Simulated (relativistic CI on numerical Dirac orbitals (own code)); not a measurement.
## Energy levels of Ds81+

Calculated at this level of theory: Dirac-Coulomb-Breit CI, KLI orbitals optimised for each configuration, model QED (radiative potential, 1s self-energy scaled to tabulated hydrogen-like ionisation energies), unscaled Slater integrals (own radial code, finite nucleus).

Configurations in the expansion (outside the closed core [Ar]): 3d10 4s, 3d10 4p, 3d10 4d, 3d10 4f, 3d10 5s, 3d10 5p, 3d10 5d, 3d9 4s2, 3d10 5f, 3d10 5g, 3d9 4p2, 3d8 4s 4p2, 3d9 4p 4d, 3d10 6s, 3d9 4s 4p, 3d10 6p. Levels of other configurations are missing.

The lowest level is 3d10 4s 2S_1/2, with 100 % of that term; Hund's rules for 3d10 4s give 2S with J = 1/2, in agreement.

```csv
No.,Configuration,Term,J,E (eV),%,Next component (%),Landé g
1,3d10 4s,2S,1/2,0.00,100,,1.980
2,3d10 4p,2P°,1/2,201.83,100,,0.644
3,3d10 4p,2P°,3/2,1082.74,100,,1.319
4,3d10 4d,2D,3/2,1361.03,100,,0.785
5,3d10 4d,2D,5/2,1522.18,100,,1.187
6,3d10 4f,2F°,5/2,1804.21,100,,0.844
7,3d10 4f,2F°,7/2,1855.91,100,,1.131
8,3d10 5s,2S,1/2,3097.78,100,,1.989
9,3d10 5p,2P°,1/2,3196.55,100,,0.653
10,3d10 5p,2P°,3/2,3617.25,100,,1.325
11,3d10 5d,2D,3/2,3752.53,100,,0.790
12,3d9 4s2,2D,5/2,3810.26,100,,1.173
13,3d10 5d,2D,5/2,3832.35,100,,1.192
14,3d10 5f,2F°,5/2,3959.43,100,,0.849
15,3d9 4s 4p,4D°,5/2,3986.85,29,28 4P°,1.243
16,3d10 5f,2F°,7/2,3987.83,100,,1.135
17,3d9 4s 4p,2F°,7/2,4001.47,43,35 4F°,1.214
18,3d9 4s 4p,2F°,5/2,4003.12,37,28 2D°,1.122
19,3d9 4s 4p,2P°,3/2,4004.63,39,31 2D°,1.117
20,3d10 5g,2G,7/2,4058.47,100,,0.881
21,3d10 5g,2G,9/2,4071.77,100,,1.104
22,3d9 4p2(1S),2D,5/2,4213.96,37,18 4D,1.173
23,3d9 4s2,2D,3/2,4245.53,100,,0.769
24,3d9 4s 4p,4F°,3/2,4422.45,64,17 2D°,0.608
25,3d9 4s 4p,2F°,5/2,4436.94,40,34 4F°,0.988
26,3d9 4s 4p,2P°,3/2,4441.29,29,27 2D°,1.077
27,3d9 4s 4p,4D°,1/2,4442.82,52,42 2P°,0.406
28,3d10 6s,2S,1/2,4650.83,100,,1.994
29,3d9 4p2(1S),2D,3/2,4651.45,43,32 4F,0.769
30,3d10 6p,2P°,1/2,4705.71,100,,0.657
31,3d9 4s 4p,4F°,9/2,4870.54,100,,1.311
32,3d9 4s 4p,2D°,5/2,4878.26,42,33 4P°,1.306
33,3d9 4s 4p,2D°,3/2,4879.07,35,34 2P°,1.217
34,3d9 4s 4p,4D°,7/2,4879.68,57,31 2F°,1.295
35,3d9 4s 4p,2P°,1/2,4881.15,80,10 4P°,0.771
36,3d9 4s 4p,2F°,7/2,4903.63,72,14 4F°,1.171
37,3d9 4s 4p,2P°,3/2,4905.55,67,20 2D°,1.187
38,3d9 4s 4p,2D°,5/2,4908.92,64,20 2F°,1.142
39,3d10 6p,2P°,3/2,4939.01,100,,1.328
40,3d9 4p2(3P),4D,7/2,5085.09,46,41 4F,1.288
41,3d9 4p2(3P),2D,3/2,5090.16,31,25 4D,1.135
42,3d9 4p2(3P),2F,5/2,5091.59,45,27 4P,1.137
43,3d9 4p2(1D),2G,9/2,5092.66,66,34 4F,1.163
44,3d9 4p2(1D),2P,3/2,5097.29,50,42 2D,1.086
45,3d9 4p2(1D),2D,5/2,5098.25,60,25 4P,1.238
46,3d9 4p2(1D),2P,1/2,5098.30,52,41 2S,1.216
47,3d9 4p2(1D),2F,7/2,5100.78,72,13 4F,1.141
48,3d9 4s 4p,4P°,1/2,5304.96,83,12 4D°,2.239
49,3d9 4s 4p,4D°,3/2,5310.92,41,40 4P°,1.344
50,3d9 4s 4p,2F°,7/2,5310.96,54,39 4F°,1.177
51,3d9 4s 4p,4D°,5/2,5314.31,40,25 4F°,1.200
52,3d9 4s 4p,2P°,1/2,5337.82,72,27 4D°,0.464
53,3d9 4s 4p,2F°,5/2,5339.88,67,17 2D°,0.937
54,3d9 4p 4d,4P°,1/2,5341.11,57,20 4D°,1.779
55,3d9 4s 4p,2D°,3/2,5343.39,62,15 2P°,0.857
56,3d9 4p 4d,4D°,3/2,5345.70,36,19 4P°,1.129
57,3d9 4p 4d,2H°,9/2,5346.60,40,27 4H°,0.982
58,3d9 4p 4d,4F°,5/2,5351.27,32,19 2D°,1.033
59,3d9 4p 4d,4G°,7/2,5352.22,28,25 2G°,1.003
60,3d9 4p 4d,2P°,3/2,5378.69,33,23 4P°,1.335
61,3d9 4p 4d,2F°,7/2,5379.98,37,24 2G°,1.067
62,3d9 4p 4d,2D°,5/2,5385.36,33,19 2F°,1.137
63,3d9 4p2(3P),4D,1/2,5517.54,80,16 2P,0.155
64,3d9 4p 4d,2P°,1/2,5523.12,48,25 4P°,1.338
65,3d9 4p 4d,4F°,9/2,5523.20,57,21 4G°,1.228
66,3d9 4p 4d,2D°,3/2,5524.21,51,21 2P°,0.993
67,3d9 4p2(3P),4F,3/2,5524.29,42,26 4D,0.853
68,3d9 4p2(3P),4F,5/2,5525.63,55,22 2D,1.026
69,3d9 4p 4d,2H°,11/2,5527.84,43,31 4H°,1.131
70,3d9 4p2(1D),2G,7/2,5528.61,60,24 2F,0.988
```

Energies count from the lowest computed level; ° marks odd parity. Percentages are summed over parent terms; the parents shown are those of the largest component, closed shells are left out there.

The mean weight of the leading LS term, summed over parents, in these 70 levels is 66 %, and that of the leading jj configuration (from the same eigenvectors) 100 %, so jj coupling describes them better and the LS labels are nominal.

At this charge energies of transitions that change n are usually good to better than 1 %, and those within a shell (Δn = 0) to a few per cent.

LS names give the leading component of a level, which can be under half, so a name can repeat, a term be missing and a line seem to break the LS rules.

The run behind this took 0.91 s on one thread (processor not recorded).
